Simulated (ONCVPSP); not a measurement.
## Cutoff test, W, ONCV

ONCVPSP 4.0.1 input, shortened (lines: element, Z, core and valence counts, functional; n l f; lmax; l rc ep ncon nbas qcut; lloc lpopt rc5 dvloc0; l nproj debl; icmod fcfact rcfact), Wu-Cohen, scalar-relativistic:

```
  W 74.00   12    2  -118130      upf
    1    0    2.00
    2    0    2.00
    2    1    6.00
    3    0    2.00
    3    1    6.00
    3    2   10.00
    4    0    2.00
    4    1    6.00
    4    2   10.00
    4    3   14.00
    5    0    2.00
    5    1    6.00
    5    2    4.00
    6    0    1.50
    2
    0    2.70    0.00    4    7    2.00
    1    2.35    0.19    4    9    3.60
    2    2.80    0.00    3    8    5.20
    4    4    2.05    6.00
    0    2    0.60
    1    3    3.00
    2    2    1.20
    1    0.45    0.00
```

In the p channel the program set the typed energies aside and used 0.050, 3.050, 6.050 Ha.

**Question.** For each optimised wave give the share of its norm inside rc, the residual kinetic energy above qcut (Ha) and the cutoffs (Ha) for errors of 10, 1, 0.1 and 0.01 mHa per electron.

**Answer.**

| wave | norm inside rc | residual KE | 10 mHa | 1 mHa | 0.1 mHa | 0.01 mHa |
| --- | --- | --- | --- | --- | --- | --- |
| 6s | 0.417 | 1.0e-02 | 2.0 | 10.8 | 15.5 | 17.9 |
| s projector 2 | 0.206 | 2.3e-02 | 2.5 | 7.0 | 18.6 | 24.4 |
| p projector 1 | 0.041 | 6.7e-04 | 0.7 | 5.5 | 41.7 | 51.9 |
| p projector 2 | 0.146 | 1.0e-01 | 8.8 | 38.2 | 62.5 | 79.1 |
| p projector 3 | 0.134 | 1.2e+00 | 12.5 | 19.4 | 57.9 | 81.5 |
| 5d | 0.834 | 1.5e-06 | 7.7 | 9.7 | 11.1 | 12.5 |
| d projector 2 | 0.181 | 8.0e-06 | 8.1 | 10.3 | 11.9 | 14.2 |

The occupied waves need 11 Ha and 15 Ha for 1 and 0.1 mHa. The cutoffs count occupied waves only; projector 2 of the p channel, the hardest unoccupied one, needs 38 Ha at the loose tolerance. Note: ghosts flagged at negative energy: p at -44.3 eV; no localised positive-energy state flagged. A true bound ghost makes a file unfit for plane-wave use.

The ONCVPSP run behind this took 9.7 s on one thread (processor not recorded).
